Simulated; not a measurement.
Basis sets compared for Cu(CO)(OMe) (C₂H₃CuO₂). Charge 0, multiplicity 1. Geometry PBE-D4/def2-SVP. The program on 4 threads of Arm Neoverse V2 on a shared host; times are rough, and most runs start from earlier orbitals.

```xyz
8

Cu    0.5030   -0.4737   -1.0823
C     0.7324   -0.4693   -2.8315
O     0.8361   -0.4056   -3.9793
O     0.2684   -0.4712    0.6563
C    -0.4271    0.2858    1.5863
H    -1.5345    0.2956    1.4131
H    -0.1028    1.3580    1.6195
H    -0.2754   -0.1197    2.6178
```

The 6-31G sets use Cartesian d functions. B3LYP takes the VWN-RPA correlation.

Binding counts from free atoms (Cu doublet, C triplet, O triplet, H doublet) in the same basis, without a counterpoise term.

| level | functions | energy (Eh) | HOMO (eV) | LUMO (eV) | binding per atom (eV) | wall time |
| --- | --- | --- | --- | --- | --- | --- |
| HF/STO-3G | 41 | -1844.4973 | -4.37 | 2.76 | – | 0.4 s |
| HF/6-31G | 71 | -1865.7233 | -9.49 | 0.93 | 2.54 | 0.35 s |
| PBE-D4/def2-SVP | 102 | -1868.0959 | -5.11 | -2.87 | 4.40 | 0.8 s |
| PBE-D4/def2-TZVP | 187 | -1868.6177 | -5.46 | -3.11 | 4.30 | 1.7 s |
| r2SCAN-D4/def2-TZVP | 187 | -1868.9772 | -5.65 | -3.00 | 4.17 | 3.5 s |
| B3LYP-D4/6-31G | 71 | -1868.6826 | -6.21 | -2.32 | 4.10 | 0.95 s |
| B3LYP-D4/def2-TZVP | 187 | -1869.1581 | -6.40 | -2.55 | 4.07 | 2.5 s |
| PBE0-D4/def2-SVP | 102 | -1868.0822 | -6.25 | -2.14 | 4.15 | 1.1 s |
| PBE0-D4/def2-TZVP (with forces) | 187 | -1868.5940 | -6.56 | -2.30 | 4.08 | 3.3 s |

Problem. Estimate the rows for PBE-D4/def2-TZVPD, r2SCAN-D4/def2-TZVPD, PBE0-D4/def2-TZVPD.

Solution. 
```tsv
level	functions	energy (Eh)	HOMO (eV)	LUMO (eV)	binding per atom (eV)	wall time
PBE-D4/def2-TZVPD	229	-1868.6213	-5.54	-3.18	4.30	2.4 s
r2SCAN-D4/def2-TZVPD	229	-1868.9800	-5.71	-3.06	4.18	4.6 s
PBE0-D4/def2-TZVPD	229	-1868.5970	-6.64	-2.38	4.08	3.6 s
```
